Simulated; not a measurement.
Program: an electronic-structure code.

Input file:

```yaml
crystal:
  periodic: [false, false, false]
  atoms:
    - { symbol: Al, position_ang: [0.154038, -0.853342, 0.081801] }
    - { symbol: H, position_ang: [-1.801619, 1.807158, 0.213218] }
    - { symbol: O, position_ang: [1.127898, -1.250264, -1.294057] }
    - { symbol: O, position_ang: [-1.527719, -0.632952, -0.181423] }
    - { symbol: H, position_ang: [1.73876, 0.772504, 0.980665] }
    - { symbol: F, position_ang: [0.643049, -1.38013, 1.593839] }
    - { symbol: H, position_ang: [-1.923438, 2.510492, 0.426676] }
    - { symbol: O, position_ang: [1.176569, 0.837207, 0.188066] }
    - { symbol: H, position_ang: [0.786082, -1.81532, -1.994598] }
    - { symbol: H, position_ang: [-2.126641, -0.666336, 0.573494] }
    - { symbol: H, position_ang: [1.753321, 0.670982, -0.587682] }
basis:
  gaussian: { orbitals: "6-31G*" }
hamiltonian:
  xc: r2scan
  dispersion: d4
neb:
  order_check: false
  images: 7
  f_tol: 0.03
  max_iterations: 8
  optimiser: lbfgs
  climbing: immediate
  final_atoms:
    - { symbol: Al, position_ang: [0.154038, -0.853342, 0.081801] }
    - { symbol: H, position_ang: [-1.801619, 1.807158, 0.213218] }
    - { symbol: O, position_ang: [1.127898, -1.250264, -1.294057] }
    - { symbol: O, position_ang: [-1.527719, -0.632952, -0.181423] }
    - { symbol: H, position_ang: [1.73876, 0.772504, 0.980665] }
    - { symbol: F, position_ang: [0.643049, -1.38013, 1.593839] }
    - { symbol: H, position_ang: [-1.923438, 2.510492, 0.426676] }
    - { symbol: O, position_ang: [1.176569, 0.837207, 0.188066] }
    - { symbol: H, position_ang: [0.786082, -1.81532, -1.994598] }
    - { symbol: H, position_ang: [-2.126641, -0.666336, 0.573494] }
    - { symbol: H, position_ang: [1.753321, 0.670982, -0.587682] }
  initial_path: idpp
```

Command:

```bash
$ dft run input.yaml --threads 2 --pin off --max-ram 3072MiB --backend cpu --events-out ev --progress --plain --runs-dir out
```

Question: What happens when this is run?

Answer: The program refused the input.

```
Error: invalid value for `neb.final_atoms`: is identical to crystal.atoms — the two endpoints must differ for a path to exist
```

Run time: the r2SCAN-D4/6-31G* path search behind this (11 atoms in its input) lasted 0.02 s of wall time on 2 threads of Arm Neoverse V2. The host was shared, so the time is rough. The program was a development build.
